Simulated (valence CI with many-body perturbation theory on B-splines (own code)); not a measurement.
The numbers below are computed, except where a source is named.
# Rg⁷⁹⁺: what the settings do

Level of theory: configuration interaction combined with many-body perturbation theory (CI+MBPT): four valence electrons over a frozen Dirac-Fock core [Ar] 3d10, radial functions for each j: 6 s, 6 p, 5 d, 3 f, 1 g, with the one-electron correlation potential Σ1 (screened to all orders), the two-electron term Σ2, the three-electron term Σ3, Breit, model QED; selected single and double excitations, second order for the rest, scaled by the run's own slope (own B-spline code, finite nucleus).

The last digits are not significant, and no measured levels were compared; by estimate large intervals hold to a few tenths of a per cent, small ones and those within an open d or f shell to about a per cent. The start configuration was taken from a lighter ion of the sequence.

The reference run has the lowest level (4s^2 4p1/2^2) J=0 and an ionisation energy of 7441.32 eV. Its largest variational space holds 9997 state functions.

Levels are named by their leading jj configuration (3d3/2^4 stands for four electrons in 3d with j = 3/2), which in mixed levels can hold well under half, so a name can repeat and another be missing.

Changed runs:
A. box radius (bohr) 1.4326 → 3
B. hole-hole ladder in Σ2 on → off
C. scale of Σ2 1 → 1.2; core polarisation of operators on → off
D. cutoff of virtual states (hartree) 24642 → 382.72 (bad on purpose)

Excitation energies of the reference run in cm⁻¹, and shifts in cm⁻¹:

```
                 Level  Reference         A      B      C      D
(4s^2 4p1/2 4p3/2) J=1    7238650      +3.4   -187  +1018  -1523
(4s^2 4p1/2 4p3/2) J=2    7293660      +3.2   -158   +905  -1521
(4s 4p1/2^2 4p3/2) J=2    8913200      +0.9   -150   +897   -684
(4s 4p1/2^2 4p3/2) J=1    9107430      +0.6    -83   -236   -642
(4s^2 4p1/2 4d3/2) J=2    9583810      +1.8   -221   +620  -1236
(4s^2 4p1/2 4d3/2) J=1    9866380      +0.9    -91  -1714  -1080
(4s^2 4p1/2 4d5/2) J=2   11044800      +1.2   -209   -672  -1716
(4s^2 4p1/2 4d5/2) J=3   11065200      +1.1   -184   -436  -1717
(4s 4p1/2^2 4d3/2) J=1   11276800      -0.6   -170   +346   -392
(4s 4p1/2^2 4d3/2) J=2   11338200      -0.8   -133   +257   -386
(4s 4p1/2^2 4d5/2) J=3   12701100      -1.2   -176   -551   -910
(4s 4p1/2^2 4d5/2) J=2   12816600      -1.5   -112   -903   -863
Ionisation energy (eV)    7441.32  -0.00026  -0.06  +0.21  -0.64
```

Timing: 5 timed runs behind this took 17 to 28 s of wall time each (median 26 s), on one thread of Arm Neoverse V1. The hosts were shared with other jobs.
